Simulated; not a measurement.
**Which method gave which barrier?**

Saddle point of C$_{2}$H$_{4}$BrF, singlet (C₂H₄BrF (FCCBr) → C₂H₃F (C=CF) + HBr; bonds formed: Br1–H8; bonds broken: Br1–C2, C5–H8), PBE0-D4/def2-TZVP structure:

```
8
angstrom
Br 0.1428 -2.3244 -0.6189
C -0.4486 0.3037 -0.5620
H 0.0235 0.4343 -1.5270
H -1.4851 0.0002 -0.5287
C 0.2391 0.5300 0.6196
F 1.4646 1.0820 0.5560
H -0.2745 0.7153 1.5590
H 0.3384 -0.7411 0.5019
```

Computed with an electronic-structure code (basis: def2-TZVPP, with def2-QZVPP for the basis limit); correlated methods freeze the cores. Filled d shells of the heavier atoms are correlated. The def2 sets are not built for correlating such inner shells, so the correlated values are less sure here. Extrapolation: Hartree–Fock as exp(−7.88 √X), correlation as X^−2.97. Four methods, as single points on the PBE0-D4 structures, gave these electronic barriers from the start structure: 222.9, 242.6, 276.3, 296.6 kJ/mol.

(1) The methods were, in alphabetical order, BHLYP-D4, BLYP-D4, HF, r2SCAN-D4. Which gave which? (Judge from chemistry; the calculation decides.)

The T1 diagnostic stays at or below 0.023.

Answers

(1) Computed: BLYP-D4 222.9; r2SCAN-D4 242.6; BHLYP-D4 276.3; HF 296.6 kJ/mol. For comparison, CCSD(T) at an estimated basis limit (MP2 extrapolated from triple and quadruple zeta, plus CCSD(T) − MP2 in triple zeta) gives 277.0 kJ/mol.

For scale, one of the runs: CCSD(T)/def2-TZVPP, 197 basis functions, launched by `dft run in.yaml --threads 4 --pin off --events-out ev --progress --plain --max-ram 9574MiB`. Time: 94 s of wall clock on 4 CPU threads of an Arm Neoverse V1; the host was shared. Peak host memory: 2.6 GiB.
